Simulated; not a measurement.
Problem. Coulomb parameter of the 5f shell of the nobelium ion No+ in the model configuration [Rn] 5f12 7s1 7p2, as a second difference U = [E(n + 0.5) + E(n - 0.5) - 2 E(n)] / (0.5)^2 with all orbitals relaxed. "Bare": the charge of the atom changes with n. "Screened": the 7p shell takes up the change at fixed total charge, which measures U(5f,5f) + U(7p,7p) - 2 U(5f,7p). Method: scalar-relativistic Kohn-Sham, PBE, spin-unpolarised, spherical densities, finite nucleus; Fermi nuclear charge, rms radius 5.9 fm (estimated from 0.836 A^(1/3) + 0.57 fm); computed with a radial shooting solver on a logarithmic mesh with Libxc functionals. Estimate both.

Solution. U(bare) = 14.943 eV, U(screened by 7p) = 7.284 eV, against the Slater integral F0(5f,5f) = 25.245 eV with frozen orbitals.

Run times: 5 timed runs behind this took 0.21 s of wall time each, on one thread (processor not recorded).
